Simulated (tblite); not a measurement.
Task: Write Cartesian coordinates for InChI=1S/C4H12OSSi2/c5-4(1-2-7)3-8-6/h6H,1-3,8H2,7H3 as optimised with GFN2-xTB.

Result: 
```
atom  x, y, z in Å
O1     0.1488    0.7065   -0.8277
C2     0.3222   -0.4253   -0.4216
C3    -0.8232   -1.2709    0.0413
C4    -2.1416   -0.7654   -0.5264
Si5   -2.3371    1.1338   -0.3837
C6     1.7083   -0.9665   -0.3222
Si7    2.8950    0.5332   -0.2050
S8     2.3294    1.7985    1.4299
H9    -0.8346   -1.1878    1.1341
H10   -0.6357   -2.3209   -0.2005
H11   -2.9608   -1.2678   -0.0138
H12   -2.2061   -1.0541   -1.5763
H13   -1.6506    1.6372    0.8077
H14   -3.7784    1.3341   -0.1398
H15   -2.0167    1.8411   -1.6161
H16    1.9229   -1.5151   -1.2399
H17    1.7942   -1.6775    0.4991
H18    4.2144    0.0480    0.1759
H19    2.8984    1.2941   -1.4442
H20    1.1462    2.1354    0.9420
```

Any rigid rotation of these coordinates is as good. Atoms count from 1 in this order. Si5 and O1 aren't drawn bonded (4 bonds apart) but lie 2.56 Å from each other; Cordero's covalent radii sum to 1.77 Å. The 3 C–C bonds span 1.491 Å (C2–C6, drawn single) to 1.522 Å (C3–C4, drawn single), a spread of 0.031 Å. Si7 (SiH2 silicon) is distorted tetrahedral (angles from 103.7° to 113.3°). Si5 (SiH3 silicon) is distorted tetrahedral (angles from 104.3° to 114.7°).

Bonds between heavy atoms (Å): O1=C2 1.215, C2–C3 1.497, C3–C4 1.522, C4–Si5 1.915, C2–C6 1.491, C6–Si7 1.916, Si7–S8 2.143.

The geometry is computed with GFN2-xTB (gas phase).

Point group: C1 (no symmetry element, even within 0.4 Å). Its GFN2-xTB frequencies are all real (lowest 21 cm⁻¹). One conformer, not necessarily the lowest (O1–C2–C3–C4 21°, C2–C3–C4–Si5 -46°, O1–C2–C6–Si7 23°, C2–C6–Si7–S8 55°, C6–Si7–S8–H -64°).

Wall times with 20 atoms in the input: GFN2-xTB harmonic vibrations run, 0.86 s; GFN2-xTB geometry optimisation, 2.2 s. They ran on one thread of Intel Xeon 6975P-C. The times give a sense of scale, and aren't a controlled comparison. The hosts were shared, so the times are rough.
